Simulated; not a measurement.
Reactions of `O=C[SiH2][SiH2][SiH3]`.

Program: an electronic-structure code. Geometries: PBE0-D4/def2-TZVP. ΔE: electronic, gas phase. CCSD(T)/CBS is the MP2 limit (def2-TZVPP, def2-QZVPP) plus CCSD(T) − MP2 in def2-TZVPP, frozen cores. This one scheme is used for every species. Functionals use def2-TZVPP. For Ge, Se outer-core shells are correlated without core-valence functions, which leaves a few kJ/mol of doubt a bond. Scalar relativity is left out up to krypton. One conformer a species, not always the lowest. Close contacts that the SMILES don't draw, and that count in the energies: H···Al 2.01 Å in `[AlH2][SiH2][SiH2][SiH3]`.

| reaction | CCSD/CBS(def2) (eV) | PBE-D4 (eV) | MP2/CBS(def2) (eV) | PBE0-D4 (eV) |
| --- | --- | --- | --- | --- |
| `O=C[SiH2][SiH2][SiH3]` + `COB(N)O` → `COB(N)O[SiH3]` + `O=C[SiH2][SiH3]` | -0.84 | -0.56 | -0.85 | -0.62 |
| `O=C[SiH2][SiH2][SiH3]` → `O=C[SiH]([SiH3])[SiH3]` | 0.01 | -0.02 | -0.01 | -0.01 |
| `O=C[SiH2][SiH2][SiH3]` + `[GeH3][SeH]` → `O=C[Se][GeH3]` + `[SiH3][SiH2][SiH3]` | -0.23 | -0.41 | -0.35 | -0.33 |
| `O=C[SiH2][SiH2][SiH3]` + `N=C(N)O` → `N/C(O)=N\[SiH3]` + `O=C[SiH2][SiH3]` | -0.57 | -0.42 | -0.64 | -0.47 |
| `O=C[SiH2][SiH2][SiH3]` + `N[SiH](O)S` → `N[SiH2][SiH2][SiH3]` + `O=C[SiH](O)S` | 0.24 | 0.22 | 0.24 | 0.23 |
| `O=C[SiH2][SiH2][SiH3]` + `OC1=CC1` → `[SiH3]OC1=CC1` + `O=C[SiH2][SiH3]` | -0.77 | -0.49 | -0.81 | -0.54 |
| `O=C[SiH2][SiH2][SiH3]` → `[SiH3][SiH]1CO[SiH2]1` | -0.95 | -0.84 | -1.07 | -0.97 |
| `O=C[SiH2][SiH2][SiH3]` + `[CH3][Zn][CH2][AlH2]` → `[AlH2][SiH2][SiH2][SiH3]` + `[CH3][Zn][CH2]C=O` | -0.23 | -0.49 | -0.22 | -0.48 |
| `O=C[SiH2][SiH2][SiH3]` + H₂ → `O=C[SiH2][SiH3]` + SiH₄ | -0.14 | 0.04 | -0.07 | -0.01 |
| `O=C[SiH2][SiH2][SiH3]` → `OC[SiH]1[SiH2][SiH2]1` | 0.46 | 0.31 | 0.35 | 0.25 |

**Question.** Give the CCSD(T)/CBS values in the same order. (Best estimate.)

**Answer.** Computed: -0.79, 0.00, -0.28, -0.55, 0.24, -0.73, -0.94, -0.26, -0.08, 0.43 eV.

Largest T1 diagnostic: 0.016, for `O=C[SiH]([SiH3])[SiH3]`.

Wall-clock times of runs on species here (2 to 14 atoms): PBE-D4/def2-TZVPP single point (22 runs), 0.1 to 5.5 s each on 2 to 4 threads, plus one NVIDIA H100 GPU for 2 of the runs; CCSD(T)/def2-TZVPP single point (20 runs), 0.1 s to 5.5 min each on 2 to 4 threads, plus one NVIDIA H100 GPU for one of the runs. They ran on various AMD EPYC, Arm Neoverse and Intel Xeon processors (where recorded). Some hosts and some GPUs were shared with other jobs. The program was a development build.
